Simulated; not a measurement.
The numbers below are computed, except where a source is named.
Sg5+, configuration [Rn] 5f14 6d1.

Level of theory: Dirac Kohn-Sham, PBE, spin-unpolarised, spherical densities, finite nucleus; open shells fill j = l - 1/2 first; Fermi nuclear charge, rms radius 5.97 fm (estimated from 0.836 A^(1/3) + 0.57 fm) (a radial shooting solver on a logarithmic mesh with Libxc functionals).

Energy parts (Ry):
| part | energy |
|---|---|
| total | -81481.5803 |
| kinetic | 109904.0863 |
| electron-nucleus | -219335.8604 |
| Hartree | 29204.5504 |
| exchange-correlation | -1254.3567 |

Orbitals (lengths in bohr, moments of r in powers of bohr; r(90%) holds 90 % of the orbital's charge):
\begin{tabular}{lrrrr}
orbital & occ. & eigenvalue (Ry) & <r^4> & r(90%) \\ \hline
1s1/2 & 2 & -12139.84 & 8.828e-08 & 0.0205 \\
2s1/2 & 2 & -2405.323 & 0.00001101 & 0.0718 \\
2p1/2 & 2 & -2336.910 & 5.923e-06 & 0.0611 \\
2p3/2 & 4 & -1751.071 & 0.00001509 & 0.0775 \\
3s1/2 & 2 & -636.6976 & 0.0003930 & 0.175 \\
3p1/2 & 2 & -603.9605 & 0.0003217 & 0.167 \\
3p3/2 & 4 & -464.1176 & 0.0006321 & 0.197 \\
3d3/2 & 4 & -412.7996 & 0.0003852 & 0.175 \\
3d5/2 & 6 & -387.3054 & 0.0004605 & 0.183 \\
4s1/2 & 2 & -178.4614 & 0.007492 & 0.362 \\
4p1/2 & 2 & -162.7945 & 0.007322 & 0.361 \\
4p3/2 & 4 & -123.8571 & 0.01318 & 0.418 \\
4d3/2 & 4 & -99.32834 & 0.01279 & 0.417 \\
4d5/2 & 6 & -92.69081 & 0.01482 & 0.432 \\
4f5/2 & 6 & -60.39769 & 0.01284 & 0.418 \\
4f7/2 & 8 & -58.49312 & 0.01377 & 0.426 \\
5s1/2 & 2 & -46.24496 & 0.1150 & 0.714 \\
5p1/2 & 2 & -39.49657 & 0.1288 & 0.735 \\
5p3/2 & 4 & -28.88642 & 0.2343 & 0.854 \\
5d3/2 & 4 & -19.03728 & 0.3345 & 0.936 \\
5d5/2 & 6 & -17.49531 & 0.3946 & 0.975 \\
5f5/2 & 6 & -6.28286 & 1.264 & 1.30 \\
5f7/2 & 8 & -6.00808 & 1.411 & 1.34 \\
6s1/2 & 2 & -10.57102 & 2.362 & 1.52 \\
6p1/2 & 2 & -8.36080 & 3.348 & 1.66 \\
6p3/2 & 4 & -6.43335 & 6.759 & 1.99 \\
6d3/2 & 1 & -3.90483 & 18.65 & 2.57 \\
6d5/2 & 0 & -3.73165 & 21.98 & 2.68 \\
\end{tabular}

The highest occupied level is 6d3/2 at -53.128 eV. Summed over all electrons, <r^2> = 40.96 bohr^2, which gives a Langevin (diamagnetic) susceptibility term of -32.4 x 10^-6 cm^3/mol. For comparison, the ionisation energy in NIST's Atomic Spectra Database is 59.3 eV (semi-empirical). In exact Kohn-Sham theory the highest level is minus the ionisation energy, but local and semilocal functionals leave it too shallow, through self-interaction and a potential that decays too fast; potentials with the right tail come closer.

Beside tabulated values, note that spin-unpolarised runs miss the spin-polarisation part of the exchange energy of open shells.

Time and hardware: the run behind this needed 0.24 s of wall time on one thread (processor not recorded).
